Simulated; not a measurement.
Input:

Input:
```yaml
crystal:
  periodic: [false, false, false]
  atoms:
    - {symbol: P, position_ang: [-0.04451031, -0.04178901, -0.47896848]}
    - {symbol: O, position_ang: [-0.07894962, 0.02476391, 1.00249301]}
    - {symbol: H, position_ang: [1.29925152, 0.42872386, -0.83541683]}
basis:
  gaussian:
    orbitals: def2-TZVPD
hamiltonian:
  xc: {name: B2PLYP}
total_charge: -1
magnetization: {spin_polarized: true, initial_magnetization: 1}
correlation: {electrons: outside_noble_gas}
```

Question: Which total energy does the run end on?

Answer: -417.06049 Eh (B2PLYP/def2-TZVPD). The basis has 92 functions.

This state (charge -1, doublet) is run at the relaxed geometry of the species with charge 0 and multiplicity 1.
